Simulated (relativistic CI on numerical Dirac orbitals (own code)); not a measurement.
**U⁴⁺: 5d photoemission**

Computed with this model: Dirac-Coulomb-Breit CI, separate exchange-only KLI orbitals for each configuration, a model potential for QED, valence Slater integrals scaled by 0.9, multiplet model of photoemission in the sudden approximation; configurations [Rn] 5f2 → [Xe] 4f14 5d9 5f2 6s2 6p6; 80 K; Lorentzian 0.8 eV and Gaussian 0.6 eV FWHM. Energies are those of the free ion, without screening or charge transfer. The energies are binding energies and can lie tens of eV above those of solids. S is read from ⟨S²⟩ = S(S + 1).

free ion: ground-state S = 0.94, centroid 147.32 eV. Peaks (eV, height): 140.9 (35), 142.8 (100), 147.7 (15), 149.0 (16), 150.5 (48), 152.2 (41), 163.6 (16), 169.9 (9).

Strongest unbroadened transitions for free ion:

```tsv
Energy (eV)	Relative strength
140.68	24.2
140.79	22.9
141.31	12.3
142.06	18.5
142.72	100.0
142.87	31.0
142.88	13.3
143.59	62.1
144.06	10.8
144.50	15.0
145.06	22.5
147.84	11.1
148.93	14.0
150.48	79.6
151.92	26.7
152.38	41.6
163.59	30.0
169.97	15.3
```
